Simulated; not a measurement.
The gradient vanishes at this geometry of SiH2Cl2 (point group C2v).

```xyz
5

Si    -0.1299    -0.1299     0.0286
Cl     1.9803    -0.1633    -0.1995
Cl    -0.1633     1.9803    -0.1995
H     -1.6340    -0.0530     0.1853
H     -0.0530    -1.6340     0.1853
```
Charge 0, spin multiplicity 1.

**Question.** Is this stationary point a minimum or a saddle point for PBE/def2-TZVP, restricted? Give the evidence from the Hessian.

**Answer.** First-order saddle, 810i cm⁻¹. Modes (cm⁻¹): 810i, 251, 405, 493, 697, 885, 1217, 2014, 2047. The lowest imaginary mode moves mainly H4, H5. Stepping along it and relaxing lowers the energy by 59.3 kcal/mol: the bonds are kept, in a shape that is tetrahedral (that point against this one: Cl–Si 2.06 against 2.12 Å; sorted bond angles differing by up to 70°), and the point group is then C2v (minimum).
